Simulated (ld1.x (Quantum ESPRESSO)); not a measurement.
PBE TM dataset for thulium, scalar-relativistic all-electron reference.

thulium, norm-conserving Troullier–Martins (Kleinman–Bylander form), made with ld1.x (Quantum ESPRESSO) 7.5 (PBE, scalar-relativistic). Core [Kr] 4d10 4f12, reference 5s2 5p6 5d1 6s2 6p0. Waves: 5s (bound): rc 1.15 bohr; 5d (bound): rc 2.45 bohr; 5p (bound): rc 1.85 bohr. Local part: the p channel. Core correction: none.

Occupied shells without a wave of their own: 6s. They enter only through the test configuration that unscreens the potential.

All-electron outer shells of the reference configuration (PBE, scalar-relativistic, ld1.x):

| shell | level (eV) | outermost node (bohr) | outermost maximum (bohr) |
| --- | --- | --- | --- |
| 4d | -178.99 | 0.24 | 0.50 |
| 5s | -57.66 | 0.59 | 1.08 |
| 5p | -30.39 | 0.63 | 1.24 |
| 4f | -9.57 | – | 0.49 |
| 6s | -4.49 | 1.46 | 3.17 |
| 5d | -1.97 | 0.71 | 1.87 |
| 6p | -1.34 | 1.78 | 4.39 |

(1) Does this generation succeed?

Results:

(1) No. ld1.x (Quantum ESPRESSO) 7.5 stopped with "run_pseudo: Errors in PS-KS equation": the pseudo-atom solver did not find the valence states with the expected number of nodes, which is the usual sign of a ghost state. Before that it printed "Warning: n=2, l=0 expected 1 nodes, found 2".

The run behind this lasted 1.1 s of wall time on one thread (processor not recorded).
